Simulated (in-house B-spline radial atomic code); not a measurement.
Inner levels of oganesson as electrons are removed. A shift is the extra binding of the orbital against the neutral atom ([Rn] 5f14 6d10 7s2 7p6). The density at the nucleus is averaged over the nuclear charge. Computed with a radial B-spline atomic code at the basis-set limit: Dirac-Hartree-Fock, jj configuration that fills j = l - 1/2 first, finite nuclei.

For ions that NIST doesn't list, the configuration is carried over from the isoelectronic series.

A number in brackets counts the electrons of a j subshell.

```json
{"ion": "Og11+", "configuration": "[Rn] 5f14 6d3/2(4) 6d5/2(1) 7s2", "shift of 4p1/2 (eV)": "167.86", "shift of 4f7/2 (eV)": "167.47", "shift of 4s1/2 (eV)": "167.77", "radius of 4p1/2 (bohr)": "0.20278", "radius of 4f7/2 (bohr)": "0.23544", "radius of 4s1/2 (bohr)": "0.20794", "Σ<r²> (bohr²)": "33.586", "change of density at nucleus (bohr⁻³)": "6824.2"}
{"ion": "Og12+", "configuration": "[Rn] 5f14 6d3/2(4) 6d5/2(1) 7s1", "shift of 4p1/2 (eV)": "?", "shift of 4f7/2 (eV)": "?", "shift of 4s1/2 (eV)": "?", "radius of 4p1/2 (bohr)": "?", "radius of 4f7/2 (bohr)": "?", "radius of 4s1/2 (bohr)": "?", "Σ<r²> (bohr²)": "?", "change of density at nucleus (bohr⁻³)": "?"}
{"ion": "Og13+", "configuration": "[Rn] 5f14 6d3/2(4) 6d5/2(1)", "shift of 4p1/2 (eV)": "205.11", "shift of 4f7/2 (eV)": "204.66", "shift of 4s1/2 (eV)": "204.82", "radius of 4p1/2 (bohr)": "0.20278", "radius of 4f7/2 (bohr)": "0.23541", "radius of 4s1/2 (bohr)": "0.20795", "Σ<r²> (bohr²)": "27.998", "change of density at nucleus (bohr⁻³)": "-8074.5"}
{"ion": "Og14+", "configuration": "[Rn] 5f14 6d3/2(4)", "shift of 4p1/2 (eV)": "228.42", "shift of 4f7/2 (eV)": "227.84", "shift of 4s1/2 (eV)": "228.08", "radius of 4p1/2 (bohr)": "0.20277", "radius of 4f7/2 (bohr)": "0.23538", "radius of 4s1/2 (bohr)": "0.20794", "Σ<r²> (bohr²)": "26.196", "change of density at nucleus (bohr⁻³)": "-7236.4"}
{"ion": "Og15+", "configuration": "[Rn] 5f14 6d3/2(3)", "shift of 4p1/2 (eV)": "252.9", "shift of 4f7/2 (eV)": "252.34", "shift of 4s1/2 (eV)": "252.64", "radius of 4p1/2 (bohr)": "0.20276", "radius of 4f7/2 (bohr)": "0.23535", "radius of 4s1/2 (bohr)": "0.20793", "Σ<r²> (bohr²)": "24.574", "change of density at nucleus (bohr⁻³)": "-6141.1"}
{"ion": "Og16+", "configuration": "[Rn] 5f14 6d3/2(2)", "shift of 4p1/2 (eV)": "?", "shift of 4f7/2 (eV)": "?", "shift of 4s1/2 (eV)": "?", "radius of 4p1/2 (bohr)": "?", "radius of 4f7/2 (bohr)": "?", "radius of 4s1/2 (bohr)": "?", "Σ<r²> (bohr²)": "?", "change of density at nucleus (bohr⁻³)": "?"}
{"ion": "Og17+", "configuration": "[Rn] 5f14 6d3/2(1)", "shift of 4p1/2 (eV)": "303.49", "shift of 4f7/2 (eV)": "302.99", "shift of 4s1/2 (eV)": "303.42", "radius of 4p1/2 (bohr)": "0.20275", "radius of 4f7/2 (bohr)": "0.23528", "radius of 4s1/2 (bohr)": "0.20792", "Σ<r²> (bohr²)": "21.534", "change of density at nucleus (bohr⁻³)": "-3769.8"}
```

Problem. Fill in the row of Og12+.

Solution. shift of 4p1/2 (eV): 186.26; shift of 4f7/2 (eV): 185.84; shift of 4s1/2 (eV): 186.07; radius of 4p1/2 (bohr): 0.20278; radius of 4f7/2 (bohr): 0.23542; radius of 4s1/2 (bohr): 0.20795; Σ<r²> (bohr²): 30.725; change of density at nucleus (bohr⁻³): -371.6.

Problem. Fill in the row of Og16+.

Solution. shift of 4p1/2 (eV): 277.92; shift of 4f7/2 (eV): 277.4; shift of 4s1/2 (eV): 277.75; radius of 4p1/2 (bohr): 0.20276; radius of 4f7/2 (bohr): 0.23532; radius of 4s1/2 (bohr): 0.20793; Σ<r²> (bohr²): 23.022; change of density at nucleus (bohr⁻³): -4983.1.

Time and hardware: 8 timed runs behind this needed 1.1 to 3.4 s of wall time each (median 1.8 s), on one thread (processor not recorded).
